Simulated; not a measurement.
Pulling on the B1–H5 bond in C2H3B (SMILES BC#C) (multiplicity 1 held, fragments rigid). Energies count from the point at 1.189 Å.
Geometry at that point (charge 0, multiplicity 1):
```xyz
6

B     -1.19336    -0.05181    -0.71503
C      0.09243     0.00401     0.05538
C      1.12929     0.04903     0.67664
H      2.04114     0.08862     1.22300
H     -1.95464     0.86080    -0.66658
H     -1.44998    -1.00862    -1.37338
```

Restricted levels (R-, RO-) in cc, def2 and unpolarised 6-31G sets keep to the state of the molecule at rest. Active spaces are followed from a long bond inwards. Curves can end on different states.

Cores are frozen in the correlated methods.

Programs: an electronic-structure code with Gaussian orbitals. Each number belongs to the level named beside it.

R-PBE/cc-pVTZ gives 125.88 kcal/mol for the energy at R = 3.806 Å.

Task: Where do these levels fall relative to PBE: R-r2SCAN/cc-pVTZ, R-wB97X-V/cc-pVTZ, R-MP2/cc-pVTZ, R-CCSD(T)/cc-pVTZ, SC-NEVPT2 on CASSCF(2,2)/cc-pVTZ, FIC-MRCISD+Q on CASSCF(2,2)/cc-pVTZ.

Result: R-r2SCAN/cc-pVTZ 8.00; R-wB97X-V/cc-pVTZ 32.41; R-MP2/cc-pVTZ 15.79; R-CCSD(T)/cc-pVTZ -29.52; SC-NEVPT2 on CASSCF(2,2)/cc-pVTZ -22.09; FIC-MRCISD+Q on CASSCF(2,2)/cc-pVTZ -18.84 kcal/mol. 3 of 6 lie above PBE; the widest gap is to R-wB97X-V/cc-pVTZ. Restricted coupled cluster breaks down on the last points of a bond-breaking curve, where it can turn over, so the R-CCSD(T) value, here below both multireference levels, is a failure of the method and not the bond's true energy.

Doubts at one or more of the structures used: a restricted determinant that unrestricted orbitals would lower (R-PBE/cc-pVTZ, R-r2SCAN/cc-pVTZ, R-wB97X-V/cc-pVTZ, R-MP2/cc-pVTZ, R-CCSD(T)/cc-pVTZ); other coupled-cluster roots lie near (R-CCSD(T)/cc-pVTZ); T1 above 0.05 (R-CCSD(T)/cc-pVTZ).
